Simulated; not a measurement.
Molecule: AsH, net charge 0, triplet state. 
Geometry from a B3LYP-D3(BJ)/def2-TZVP optimisation:
SMILES: [AsH]
```xyz
2

As     0.0000     0.0000    -0.0452
H      0.0000     0.0000     1.4904
```
Charge 0, spin multiplicity 3.

Basis-set convergence of Hartree-Fock and MP2 correlation energies (hartree) with the program. Cores are frozen in MP2, double hybrids, RPA and coupled cluster. Open shells: UHF or UKS. Spin-orbit coupling is left out. Frozen are the shells of the preceding noble gas and the d and f shells that filled before the atom's block. Non-relativistic.

```tsv
basis	functions	E(HF)	E(corr, MP2)
aug-cc-pVDZ	45	-2234.73633	-0.07796
aug-cc-pVTZ	82	-2234.80711	-0.09782
aug-cc-pVQZ	139	-2234.80990	-0.10428
```

Question: Extrapolate the correlation energy of the two largest sets (X = 3 and 4) as X^-3.

Answer: E(corr) = (64·(-0.10428) - 27·(-0.09782))/37 = -0.1090 Eh, an estimate of the basis-set limit. The largest set recovers 95.7 % of it.
